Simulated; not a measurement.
Coupled-cluster diagnostics for Al₂B₅ (the lowest doublet isomer of a short search).

Geometry of the doublet (PBE0-D4/def2-SVP):

```tsv
atom	x (Å)	y (Å)	z (Å)
B1	0.514	-0.824	-0.623
B2	-1.149	-0.465	-0.755
B3	-0.569	-0.958	0.673
B4	-0.136	0.592	-1.318
B5	1.051	0.733	-0.228
Al6	1.284	-0.438	1.489
Al7	-0.995	1.360	0.762
```

Correlated methods freeze 15 core orbitals. The structure comes from a short search, and lower isomers may exist.

(1) Estimate the CCSD(T) correlation energy, the shares of MP2 and (T), T1 and the reference's ⟨S²⟩ for: charge 1, singlet, vertical in def2-TZVPP; and the rough time on 4 threads of Arm Neoverse V1 on a shared host.

Answers

(1) 
```tsv
state	basis	correlation (eV)	MP2 share (%)	(T) share (%)	T1	⟨S²⟩ (pure)	wall time	remarks
charge 1, singlet, vertical	def2-TZVPP	-19.147	92.2	9.1	0.037	0.00 (0.00)	65 s	large T1 (0.037), restricted SCF unstable
```
Customary marks for T1 are 0.02 (closed shells), 0.045 (open shells) and about 0.05 (3d metals). T1 exceeds 0.02 in 1 of 1 rows and 0.045 in 0; the higher it lies, the less the single-reference result can be trusted.
